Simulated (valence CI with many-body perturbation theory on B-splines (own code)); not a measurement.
# E1 line list for Sg XCIII

Method: relativistic CI+MBPT: four valence electrons over a frozen Dirac-Fock core [Ne], radial functions for each j: 11 s, 11 p, 9 d, 7 f, 5 g, 2 h, 1 i, with the one-electron correlation potential Σ1, the two-electron term Σ2, the three-electron term Σ3, Breit, model QED; selected CI, second order for the rest (own B-spline code, finite nucleus).

The last digits are not significant, and no measured levels were compared; by estimate large intervals hold to a few tenths of a per cent, small ones and those within an open d or f shell to about a per cent.

Lines 101 to 150 of 274 in falling wavelength, among levels below 5696.0 eV, chosen from the strongest by gf and those to the six lowest levels. Wavelengths and rates use the calculated energies. Electric multipoles are in the length gauge, E1 and E2 with the static RPA response of the core. Weak lines are less certain than strong ones. Lines between different terms over intervals too small for the method are left out, as are lines whose strength nearly cancels. The highest levels of a list are the least certain.

Levels are named by their leading jj configuration (3d3/2^4 stands for four electrons in 3d with j = 3/2), which in mixed levels can hold well under half, so a name can repeat and another be missing. Letters in brackets count levels of one name in rising energy.

```csv
λ vac (Å),Upper,Lower,A (s⁻¹),S (a.u.)
15.22,(3s 3p1/2 3p3/2 3d5/2) J=3 [d],(3s 3p1/2 3p3/2^2) J=2 [b],2.32e+12,2.82e-02
15.22,(3s^2 3p3/2 3d5/2) J=3,(3s^2 3p3/2^2) J=2,3.98e+12,4.85e-02
15.15,(3s 3p1/2 3p3/2 3d5/2) J=4 [c],(3s 3p1/2 3p3/2^2) J=3,2.02e+12,3.12e-02
15.12,(3s^2 3d3/2 3d5/2) J=4,(3s^2 3p3/2 3d3/2) J=3,2.18e+12,3.35e-02
15.02,(3s 3p1/2 3p3/2 3d5/2) J=3 [b],(3s 3p1/2 3p3/2^2) J=2 [a],2.79e+11,3.27e-03
14.94,(3s 3p1/2^2 3d5/2) J=2,(3s 3p1/2^2 3p3/2) J=2,2.93e+11,2.41e-03
14.91,(3s 3p1/2 3p3/2 3d5/2) J=1 [a],(3s 3p1/2 3p3/2^2) J=2 [a],2.84e+11,1.39e-03
14.88,(3s^2 3p3/2 3d5/2) J=1,(3s^2 3p3/2^2) J=2,2.84e+11,1.39e-03
14.70,(3s 3p1/2 3p3/2 3d5/2) J=3 [d],(3s 3p1/2 3p3/2^2) J=3,1.67e+11,1.83e-03
14.64,(3s 3p1/2 3p3/2 3d5/2) J=3 [c],(3s 3p1/2 3p3/2^2) J=2 [a],3.39e+11,3.67e-03
6.652,(3s^2 3p3/2^2) J=2,(3s^2 3p1/2 3d3/2) J=2,1.02e+10,7.43e-06
6.637,(3s^2 3p3/2^2) J=2,(3s 3p1/2^2 3p3/2) J=1,8.58e+10,6.19e-05
6.525,(3s^2 3p3/2^2) J=0,(3s 3p1/2^2 3p3/2) J=1,7.80e+10,1.07e-05
6.524,(3s^2 3p3/2^2) J=2,(3s 3p1/2^2 3p3/2) J=2,2.84e+10,1.95e-05
5.043,(3s 3p1/2 3p3/2 3d3/2) J=2 [a],(3s^2 3p1/2 3d3/2) J=2,1.49e+12,4.70e-04
5.035,(3s 3p1/2 3p3/2^2) J=2 [a],(3s^2 3p1/2 3p3/2) J=2,2.23e+11,7.02e-05
5.035,(3s 3p1/2 3p3/2 3d3/2) J=2 [a],(3s 3p1/2^2 3p3/2) J=1,1.06e+12,3.34e-04
5.028,(3s 3p1/2 3p3/2 3d5/2) J=2 [a],(3s^2 3p1/2 3d5/2) J=2,8.33e+12,2.61e-03
5.022,(3s 3p1/2 3p3/2 3d3/2) J=1 [a],(3s^2 3p1/2 3d3/2) J=2,8.26e+11,1.55e-04
5.020,(3s 3p1/2 3p3/2 3d3/2) J=0,(3s 3p1/2^2 3p3/2) J=1,4.81e+11,3.00e-05
5.014,(3s 3p1/2 3p3/2 3d3/2) J=1 [a],(3s 3p1/2^2 3p3/2) J=1,1.46e+09,2.71e-07
5.010,(3s 3p1/2 3p3/2^2) J=2 [a],(3s^2 3p1/2 3p3/2) J=1,1.52e+13,4.71e-03
5.005,(3s 3p1/2 3p3/2 3d3/2) J=2 [d],(3s^2 3p1/2 3d3/2) J=1,9.00e+12,2.79e-03
5.003,(3s 3p1/2 3p3/2 3d3/2) J=3 [a],(3s^2 3p1/2 3d3/2) J=2,9.79e+11,4.23e-04
4.988,(3s 3p1/2 3d3/2^2) J=2 [a],(3s 3p1/2^2 3d3/2) J=2,2.42e+12,7.40e-04
4.976,(3s 3p1/2 3p3/2 3d5/2) J=3 [b],(3s^2 3p1/2 3d5/2) J=3,7.75e+12,3.30e-03
4.971,(3s 3p1/2 3p3/2^2) J=3,(3s^2 3p1/2 3p3/2) J=2,1.05e+13,4.44e-03
4.969,(3s 3p1/2 3p3/2 3d3/2) J=2 [a],(3s 3p1/2^2 3p3/2) J=2,6.17e+10,1.87e-05
4.960,(3s 3p1/2 3p3/2 3d5/2) J=4 [b],(3s^2 3p1/2 3d5/2) J=3,5.32e+12,2.88e-03
4.949,(3s 3p1/2 3p3/2 3d3/2) J=1 [a],(3s 3p1/2^2 3p3/2) J=2,1.29e+12,2.31e-04
4.948,(3s 3p1/2 3p3/2 3d5/2) J=2 [b],(3s^2 3p1/2 3d5/2) J=3,1.02e+13,3.06e-03
4.943,(3s 3p1/2 3p3/2 3d3/2) J=2 [e],(3s^2 3p1/2 3d3/2) J=1,2.99e+13,8.92e-03
4.941,(3s 3p1/2 3p3/2 3d3/2) J=2 [b],(3s^2 3p1/2 3d3/2) J=2,1.20e+12,3.57e-04
4.933,(3s 3p1/2 3p3/2 3d5/2) J=3 [c],(3s^2 3p1/2 3d5/2) J=3,3.47e+12,1.44e-03
4.932,(3s 3p1/2 3p3/2 3d3/2) J=2 [b],(3s 3p1/2^2 3p3/2) J=1,1.78e+13,5.28e-03
4.930,(3s 3p1/2 3p3/2 3d3/2) J=3 [a],(3s 3p1/2^2 3p3/2) J=2,1.47e+12,6.10e-04
4.927,(3s 3p1/2 3p3/2 3d5/2) J=4 [c],(3s^2 3p1/2 3d5/2) J=3,2.26e+13,1.20e-02
4.926,(3s 3p1/2 3p3/2 3d3/2) J=1 [d],(3s^2 3p1/2 3d3/2) J=1,1.08e+13,1.91e-03
4.925,(3s 3p1/2 3p3/2^2) J=0,(3s^2 3p1/2 3p3/2) J=1,1.43e+13,8.44e-04
4.925,(3s 3p1/2 3p3/2 3d5/2) J=3 [c],(3s^2 3p1/2 3d5/2) J=2,3.75e+13,1.55e-02
4.915,(3s^2 3d3/2^2) J=0 [a],(3s^2 3p1/2 3d3/2) J=1,2.44e+13,1.43e-03
4.913,(3s 3p1/2 3p3/2^2) J=2 [b],(3s^2 3p1/2 3p3/2) J=2,2.58e+13,7.54e-03
4.911,(3s 3p1/2 3p3/2 3d3/2) J=2 [c],(3s^2 3p1/2 3d3/2) J=2,2.05e+13,6.00e-03
4.910,(3s 3p1/2 3p3/2 3d5/2) J=1 [b],(3s^2 3p1/2 3d5/2) J=2,1.75e+13,3.07e-03
4.906,(3s 3p1/2^2 3p3/2) J=1,(3s^2 3p1/2^2) J=0,1.09e+13,1.91e-03
4.903,(3s 3p1/2 3p3/2 3d3/2) J=2 [c],(3s 3p1/2^2 3p3/2) J=1,5.34e+12,1.55e-03
4.902,(3s 3p1/2 3p3/2^2) J=1 [a],(3s^2 3p1/2 3p3/2) J=2,1.14e+11,1.99e-05
4.893,(3p1/2^2 3p3/2 3d3/2) J=1,(3s 3p1/2^2 3d3/2) J=2,9.17e+12,1.59e-03
4.889,(3s 3p1/2 3p3/2^2) J=2 [b],(3s^2 3p1/2 3p3/2) J=1,5.55e+12,1.60e-03
4.884,(3p1/2^2 3p3/2 3d3/2) J=2,(3s 3p1/2^2 3d3/2) J=1,3.19e+13,9.17e-03
```

The run behind this took 3.4 min (wall time) on one thread of Arm Neoverse V1. The host was shared with other jobs, which can slow a run.
